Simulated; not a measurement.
Bk II, 96 electrons, occupied as [Rn] 5f9 7f1 (not the ground configuration).

Method: Dirac Kohn-Sham, PBE, spin-unpolarised, spherical densities, finite nucleus; open shells are shared between the two j in proportion to 2j + 1; Fermi nuclear charge, rms radius 5.82 fm (estimated from 0.836 A^(1/3) + 0.57 fm); computed with a radial shooting solver on a logarithmic mesh with Libxc functionals.

Energy parts (hartree):
| part | energy |
|---|---|
| total | -32198.4817 |
| kinetic | 40597.9486 |
| electron-nucleus | -84150.6130 |
| Hartree | 11882.6444 |
| exchange-correlation | -528.4617 |

Orbitals (lengths in bohr, moments of r in powers of bohr; <r^-3> diverges for s and p1/2):
orbital,occ.,eigenvalue (hartree),<r^-3>,<r^4>,<r^2>,<1/r>,small-component weight
1s1/2,2,-4840.273,-,1.474e-07,0.0002249,135.0,1.44e-01
2s1/2,2,-922.9829,-,0.00001943,0.003282,34.58,3.44e-02
2p1/2,2,-892.8638,-,0.00001089,0.002229,34.60,3.46e-02
2p3/2,4,-709.2604,42910,0.00002260,0.003388,24.24,2.86e-02
3s1/2,2,-237.1924,-,0.0006894,0.02127,12.50,1.19e-02
3p1/2,2,-223.1752,-,0.0005773,0.01897,12.43,1.19e-02
3p3/2,4,-180.2852,10890,0.0009810,0.02503,9.677,1.01e-02
3d3/2,4,-158.0465,1950,0.0006120,0.01865,9.582,9.99e-03
3d5/2,6,-149.6179,1452,0.0007097,0.02024,9.059,9.56e-03
4s1/2,2,-62.54898,-,0.01362,0.09752,5.367,4.41e-03
4p1/2,2,-56.07160,-,0.01364,0.09651,5.261,4.31e-03
4p3/2,4,-44.59351,2961,0.02190,0.1228,4.319,3.62e-03
4d3/2,4,-34.29398,503.0,0.02226,0.1205,4.144,3.41e-03
4d5/2,6,-32.22338,363.8,0.02528,0.1286,3.960,3.25e-03
4f5/2,6,-18.65788,92.81,0.02461,0.1185,3.713,2.91e-03
4f7/2,8,-18.09454,86.23,0.02614,0.1224,3.644,2.84e-03
5s1/2,2,-14.49116,-,0.2299,0.4055,2.419,1.49e-03
5p1/2,2,-11.86608,-,0.2688,0.4347,2.309,1.39e-03
5p3/2,4,-8.98122,740.1,0.4372,0.5537,1.951,1.14e-03
5d3/2,4,-5.12488,106.4,0.6989,0.6812,1.731,9.31e-04
5d5/2,6,-4.69557,75.61,0.8080,0.7313,1.658,8.75e-04
5f5/2,3.85714,-0.58657,9.431,7.427,1.804,1.118,4.31e-04
5f7/2,5.14286,-0.53261,8.424,8.976,1.954,1.082,4.07e-04
6s1/2,2,-2.41611,-,5.697,1.986,1.007,3.57e-04
6p1/2,2,-1.64774,-,9.289,2.491,0.8907,2.84e-04
6p3/2,4,-1.20024,107.1,18.00,3.446,0.7365,2.03e-04
7f5/2,0.428571,-0.06586,0.04450,86790,251.9,0.08902,4.33e-06
7f7/2,0.571429,-0.06558,0.04755,87450,252.5,0.08945,4.57e-06

The highest occupied level is 7f7/2 at -1.785 eV. The electron density at the nucleus is 9.453e+06 e/bohr^3. The density falls to 0.001 e/bohr^3 at r = 3.70 bohr. Summed over all electrons, <r^2> = 307.2 bohr^2, which gives a Langevin (diamagnetic) susceptibility term of -243 x 10^-6 cm^3/mol.

Run time: the calculation behind this took 0.32 s on one thread (processor not recorded).
